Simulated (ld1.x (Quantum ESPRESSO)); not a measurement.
# titanium (Ti): ultrasoft pseudisation with PBE, scalar-relativistic reference atom.

```json
{
 "Element": "titanium",
 "Generator": "ld1.x (Quantum ESPRESSO) 7.5",
 "Type": "ultrasoft",
 "Functional": "PBE",
 "Relativity": "scalar-relativistic",
 "Frozen core": "[Ne]",
 "Valence charge": "12",
 "Reference configuration": "3s2 3p6 3d2 4s1 4p1",
 "Partial waves": "3s (bound): rcut 1.35, rcutus 1.50 bohr; 4s (bound): rcut 1.35, rcutus 1.50 bohr; 3p (bound): rcut 1.50, rcutus 1.85 bohr; 4p (bound): rcut 1.50, rcutus 1.85 bohr; 3d (bound): rcut 2.05, rcutus 2.45 bohr; 3d channel at 0.7 Ry: rcut 2.05, rcutus 2.45 bohr; 4f channel at 0.45 Ry: rcut 1.80, rcutus 1.95 bohr; 4f channel at 3.15 Ry: rcut 1.80, rcutus 1.95 bohr",
 "Local potential": "all-electron potential smoothed inside 2.25 bohr (lloc = -1)",
 "Core correction": "a·sin(br)/r model core, default radius (core density twice the valence density)",
 "Augmentation charge": "PSQ, inside the norm-conserving radii"
}
```

Does the generator finish with these settings?

Yes, a potential is produced and its reference levels are reproduced.

Estimate the cutoffs (Ry, on a coarse ladder) from which the occupation-weighted sum of valence levels, in a spherical-Bessel basis at the reference potential, stays within 10 and 1 mRy of its value at 400 Ry.

35 Ry and 45 Ry.

Does the potential have ghost states?

No extra level below or beside the all-electron valence levels (s, p, d, f tested).

Is the overlap operator S = 1 + Σ q|β⟩⟨β| positive definite (Bessel basis up to 400 Ry)?

Yes: its lowest eigenvalue is 0.11 (p channel).

Its largest configuration-test error is -5.5 meV (3s2 3p6 3d2 4s0 4p0). 2 of 7 tests not solved or not reliable. Not counted: 3s2 3p6 3d3 4s0 4p0 (solver errors, printed error -1208 eV); 3s2 3p6 3d1 4s0 4p0 (solver errors, printed error -835 eV).

Cost: the run behind this took 3.6 s of wall time on one thread (processor not recorded).
